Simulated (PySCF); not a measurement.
Cl₃OSi, charge -1, singlet, geometry from GFN2-xTB (a state made from the parent by changing its charge). Base run: PySCF with M062X/3-21G.

Geometry (Å):
```xyz
5

O      0.0450    -0.0099     1.9763
Si     0.0104    -0.0023     0.4577
Cl     1.7617    -0.6156    -0.4790
Cl    -0.3607     1.8457    -0.4184
Cl    -1.4307    -1.2236    -0.4094
```
Charge -1, spin multiplicity 1.
All else is at PySCF's defaults.
Base energy -1736.83778 Eh.

Each row names what was changed in the base input (with any setting that the change needs).

```csv
change,ΔE vs base (mEh),grid points,electrons on the grid
base,0.000,89904,74.00000
grids.level = 5,0.074,215680,74.00000
grids.prune = off,-0.001,161536,74.00000
grids.level = 4,0.094,143248,74.00000
grids.level = 0,472.5,7584,73.98773
"grids.atom_grid = (75, 302)",0.216,68904,74.00000
"grids.atom_grid = (99, 590)",0.092,150768,74.00000
grids.prune = dft.gen_grid.treutler_prune,0.003,86128,74.00000
grids.radi_method = delley,0.062,92544,74.00000
grids.prune = dft.gen_grid.sg1_prune,0.076,32216,73.99941
"grids.atom_grid = (30, 110)",-140.1,12184,73.99880
```
